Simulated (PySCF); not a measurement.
**Dipole response of Ra (radium, neutral)**

[Rn] 7s2, closed-shell 1S. Calculation: PySCF 2.14, in aug-cc-pVTZ-X2C; the spin-free X2C one-electron Hamiltonian (Gaussian nucleus). Coupled (time-dependent) response in atomic units; α is the mean over directions.

```
 method  mean α (bohr³)  C₆ (like pair)  S(−4)
r2SCAN0           258.3            5423  25400
```

S(−4) is the Cauchy moment in α(ω) = α(0) + S(−4) ω² + …

Reference α: 246 ± 4 bohr³ (recommended; Schwerdtfeger and Nagle, table of static dipole polarizabilities (2023 update)).

α(iu) at r2SCAN0:

```json
{"u (hartree)": "0", "α(iu) (bohr³)": "258.3"}
{"u (hartree)": "0.0500", "α(iu) (bohr³)": "208.0"}
{"u (hartree)": "0.100", "α(iu) (bohr³)": "134.0"}
{"u (hartree)": "0.200", "α(iu) (bohr³)": "60.86"}
{"u (hartree)": "0.300", "α(iu) (bohr³)": "35.91"}
{"u (hartree)": "0.500", "α(iu) (bohr³)": "18.97"}
{"u (hartree)": "0.750", "α(iu) (bohr³)": "11.53"}
{"u (hartree)": "1.00", "α(iu) (bohr³)": "7.949"}
{"u (hartree)": "1.50", "α(iu) (bohr³)": "4.511"}
{"u (hartree)": "2.00", "α(iu) (bohr³)": "2.943"}
{"u (hartree)": "3.00", "α(iu) (bohr³)": "1.568"}
{"u (hartree)": "5.00", "α(iu) (bohr³)": "0.6707"}
```

A single London oscillator, α(iu) = α/(1 + u²/ω²), gives C₆ = (3/4) ω α². Matching the computed C₆ needs ω = 4 × 5423 / (3 × 258.3²) = 0.108 hartree.

Spin-orbit coupling, which splits the p, d and f shells strongly at this Z, is absent.
